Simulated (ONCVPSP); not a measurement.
# PBE ONCV dataset for S (Z = 16), scalar-relativistic all-electron reference.

| Property | Result |
| --- | --- |
| Element | sulfur (S) |
| Generator | ONCVPSP 4.0.1 |
| Type | optimised norm-conserving Vanderbilt (ONCV) |
| Functional | PBE |
| Relativity | scalar-relativistic |
| Frozen core | [Ne] |
| Valence charge | 6 |
| Reference configuration | 3s2 3p4 |
| Partial waves | 3s: rc 1.50 bohr, ncon 3, nbas 6, qcut 4.7 1/bohr, 2 projectors, debl 1.4 Ha; 3p: rc 1.65 bohr, ncon 3, nbas 8, qcut 6 1/bohr, 1 projector; d scattering state at 0.1 Ha: rc 1.70 bohr, ncon 4, nbas 8, qcut 5.7 1/bohr, 2 projectors, debl 2.9 Ha |
| Local potential | polynomial inside 1.40 bohr (lpopt 5, dvloc0 0 Ha) |
| Core correction | Teter function fitted to the true core (icmod 2), fcfact 0.5 |

All-electron outer shells of the reference configuration (PBE, scalar-relativistic, ld1.x):

```tsv
shell	level (eV)	outermost node (bohr)	outermost maximum (bohr)
2s	-211.71	0.13	0.39
2p	-156.51	–	0.33
3s	-17.26	0.60	1.40
3p	-7.01	0.58	1.61
```

Calculated quality:

- Cutoffs needed: 12 Ha and 38 Ha (the cutoffs (Ha) at which the residual kinetic energy of the hardest occupied pseudo-wave falls to 1 and 0.1 mHa per electron) The cutoffs count occupied waves only; projector 2 of the d channel, the hardest unoccupied one, needs 58 Ha at the loose tolerance.
- Ghost test: no bound ghost flagged; no localised positive-energy state flagged
- Largest excitation error: +182 meV (all-electron minus pseudo) for 3s2 3p0, out of 4 test configurations
- rms error of d²Exc/dni dnj: 1.44 mHa without and 0.65 mHa with the model core

Generation and tests took about 2.7 s on one core of a shared server CPU.
